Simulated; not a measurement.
`[CH2][Sn]([CH3])([CH3])[OH]` radical. Charge 0, multiplicity 2. Sn takes the def2 core potential.

```xyz
14

C     0.707    1.716   -1.087
Sn    0.222   -0.020    0.014
C    -0.497    0.390    1.976
C    -1.027   -1.320   -1.132
O     1.918   -0.978    0.382
H     1.322    2.512   -0.678
H     0.374    1.875   -2.109
H     0.182    1.082    2.474
H    -0.535   -0.540    2.545
H    -1.494    0.830    1.939
H    -2.008   -0.869   -1.290
H    -0.568   -1.516   -2.102
H    -1.151   -2.265   -0.604
H     2.556   -0.897   -0.329
```

**Question.** List the harmonic frequencies (cm⁻¹, unscaled) at PBE0-D4/def2-TZVP. (Best estimate.)

**Answer.** Computed: 61, 66, 76, 113, 135, 144, 145, 165, 180, 517, 528, 548, 572, 600, 645, 721, 748, 763, 788, 832, 1222, 1226, 1366, 1448, 1449, 1453, 1457, 3063, 3067, 3132, 3157, 3163, 3163, 3166, 3239, 3901.

**Question.** Is this a minimum?

**Answer.** Yes, all 36 modes are real.

**Question.** Give the ideal-gas thermochemistry at 298.15 K and 1 bar (rigid rotor, harmonic oscillator; point group C1, symmetry number 1).

**Answer.** Zero-point energy 281.2 kJ/mol; H(298) − E = 311.8 kJ/mol; entropy 433.8 J/(mol·K), of which translation 173.6, rotation 114.3, vibration 140.1, electronic 5.8; G(298) − E = 182.5 kJ/mol. Modes under 100 cm⁻¹ are hindered rotations or soft bends, so the harmonic entropy is rough.

Wall times of runs on this molecule (14 atoms): PBE0-D4/def2-TZVP relaxation, 17 s; PBE0-D4/def2-TZVP vibrational analysis, 90 s. They ran on one NVIDIA H100 GPU, with 2 threads (processor not recorded). Some GPUs were shared, so the times are rough. The program was a development build.
